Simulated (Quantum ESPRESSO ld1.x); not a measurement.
U, configuration [Hg] 5f3 6p5 6d1 7s2 6f1 (not the ground configuration). Method: scalar-relativistic Kohn-Sham, LDA (Slater exchange, VWN5 correlation), spin-unpolarised, spherical densities, point nucleus; computed with ld1.x of Quantum ESPRESSO 7.5.

Radial electron density D(r) = 4 pi r^2 rho(r):

```
   r/bohr * D(r) (the largest magnitude, 181, reaches the edge; | marks zero)
 0.003353 |                         *
 0.004031 |                             *
 0.004845 |                                 *
 0.005824 |                                    *
 0.006945 |                                      *
 0.008348 |                                       *
  0.01003 |                                       *
  0.01206 |                                     *
  0.01438 |                                   *
  0.01729 |                                  *
  0.02078 |                                    *
  0.02498 |                                        *
  0.02978 |                                              *
   0.0358 |                                                    *
  0.04303 |                                                      *
  0.05173 |                                                   *
  0.06168 |                                              *
  0.07414 |                                           *
  0.08912 |                                             *
   0.1071 |                                                   *
   0.1277 |                                                   *
   0.1535 |                                           *
   0.1846 |                                  *
   0.2218 |                                *
   0.2645 |                                    *
    0.318 |                                    *
   0.3822 |                           *
   0.4594 |                 *
   0.5478 |            *
   0.6585 |           *
   0.7915 |         *
   0.9514 |      *
    1.135 |    *
    1.364 |  *
    1.639 |  *
     1.97 | *
     2.35 |*
    2.824 |*
    3.395 *
     4.08 *
    4.866 *
    5.849 *
     7.03 *
     8.45 *
    10.08 *
    12.11 *
    14.56 *
     17.5 *
    20.87 *
    25.08 *
    30.15 *
    36.24 *
```

D(r) has 5 maxima, at r = 0.00855, 0.0423, 0.118, 0.291, 15.4 bohr, and minima at 0.0173, 0.0747, 0.210, 8.18 bohr, inside which lie 1.84, 10.84, 30.21, 91.05 electrons.

Run time: the run behind this took 0.93 s on one thread of Intel Xeon at 2.6 GHz. The host was shared with other jobs.
